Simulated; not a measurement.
La2+, 55 electrons, occupied as [Kr] 4d10 5s1.5 5p6 5d1 6p0.5 (fractional occupations, a model configuration). Method: Dirac Kohn-Sham, XLYP, spin-unpolarised, spherical densities, finite nucleus; open shells fill j = l - 1/2 first; Fermi nuclear charge, rms radius 4.855 fm; computed with a radial shooting solver on a logarithmic mesh with Libxc functionals.

Spin-orbit splittings of the eigenvalues, e(l+1/2) - e(l-1/2), with zeta = 2 splitting/(2l+1) and mean radii in bohr:

shell	occ.	splitting (eV)	zeta (eV)	<r> j=l-1/2	<r> j=l+1/2
2p	6	413.4	275.6	0.08989	0.09600
3p	6	80.54	53.70	0.2747	0.2867
3d	10	17.23	6.894	0.2577	0.2615
4p	6	17.17	11.45	0.6744	0.7013
4d	10	2.984	1.194	0.7613	0.7709
5p	6	2.652	1.768	1.715	1.789
5d	1	0.2667	0.1067	2.491	2.524
6p	0.5	0.4228	0.2819	4.276	4.421

The calculation behind this took 0.14 s of wall time on one thread (processor not recorded).
